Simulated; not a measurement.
All-electron atom: Te2+ in [Kr] 4d10 5s2 5p2 (the NIST ground configuration). All-electron calculation, non-relativistic Kohn-Sham, PW91, spin-polarised, spherical densities, point nucleus; open shells are filled with parallel spins first (spin-orbit coupling, left out, can overturn this in heavy ions); relativity is left out, which matters for an element this heavy. Program: a radial shooting solver on a logarithmic mesh with Libxc functionals.

Normalised radial functions P(r) = r R(r), r in bohr:

r	4p down	4d down	5p down
0.002625	0.0045	0.0000	0.0015
0.003031	0.0059	0.0000	0.0020
0.003473	0.0076	0.0001	0.0026
0.004011	0.0100	0.0001	0.0034
0.004632	0.0132	0.0002	0.0044
0.00535	0.0172	0.0002	0.0058
0.006178	0.0225	0.0004	0.0075
0.007135	0.0293	0.0006	0.0098
0.008175	0.0374	0.0008	0.0125
0.009441	0.0482	0.0013	0.0162
0.0109	0.0619	0.0019	0.0208
0.01259	0.0789	0.0029	0.0265
0.01454	0.0999	0.0043	0.0335
0.01679	0.1255	0.0063	0.0421
0.01924	0.1543	0.0092	0.0518
0.02222	0.1900	0.0134	0.0637
0.02566	0.2309	0.0195	0.0774
0.02964	0.2763	0.0282	0.0926
0.03423	0.3245	0.0402	0.1087
0.03921	0.3702	0.0558	0.1240
0.04529	0.4148	0.0779	0.1388
0.0523	0.4496	0.1072	0.1504
0.0604	0.4673	0.1451	0.1560
0.06976	0.4591	0.1928	0.1530
0.08056	0.4162	0.2507	0.1381
0.0923	0.3370	0.3141	0.1110
0.1066	0.2089	0.3879	0.0675
0.1231	0.0380	0.4635	0.0096
0.1422	-0.1637	0.5326	-0.0583
0.1642	-0.3734	0.5842	-0.1282
0.1896	-0.5585	0.6044	-0.1887
0.2172	-0.6757	0.5817	-0.2251
0.2509	-0.7028	0.5014	-0.2290
0.2898	-0.6038	0.3562	-0.1885
0.3346	-0.3729	0.1477	-0.1027
0.3865	-0.0324	-0.1111	0.0186
0.4428	0.3447	-0.3795	0.1469
0.5113	0.7370	-0.6573	0.2695
0.5905	1.0522	-0.8930	0.3481
0.682	1.2340	-1.0539	0.3571
0.7876	1.2589	-1.1197	0.2848
0.9096	1.1429	-1.0890	0.1373
1.042	0.9458	-0.9859	-0.0505
1.204	0.6997	-0.8244	-0.2694
1.39	0.4660	-0.6395	-0.4738
1.605	0.2779	-0.4595	-0.6327
1.854	0.1473	-0.3045	-0.7249
2.141	0.0685	-0.1847	-0.7415
2.453	0.0290	-0.1051	-0.6919
2.833	0.0100	-0.0518	-0.5868
3.272	0.0028	-0.0225	-0.4541
3.778	0.0007	-0.0085	-0.3209
4.364	0.0001	-0.0027	-0.2025
5.039	0.0000	-0.0007	-0.1102
5.773	0.0000	-0.0002	-0.0542
6.668	0.0000	0.0000	-0.0221
7.7	0.0000	0.0000	-0.0076

4p down: eigenvalue -130.93 eV, 2 radial nodes at r = 0.127, 0.391 bohr, <r> = 0.833 bohr, 90 % of the charge inside 1.22 bohr. 4d down: eigenvalue -62.746 eV, 1 radial node at r = 0.364 bohr, <r> = 0.958 bohr, 90 % of the charge inside 1.46 bohr. 5p down (empty): eigenvalue -21.274 eV, 3 radial nodes at r = 0.126, 0.379, 1.01 bohr, <r> = 2.37 bohr, 90 % of the charge inside 3.48 bohr.

Time and hardware: the run behind this took 0.21 s (wall time) on one thread of Intel Xeon Platinum 8488C. The host was shared with other jobs.
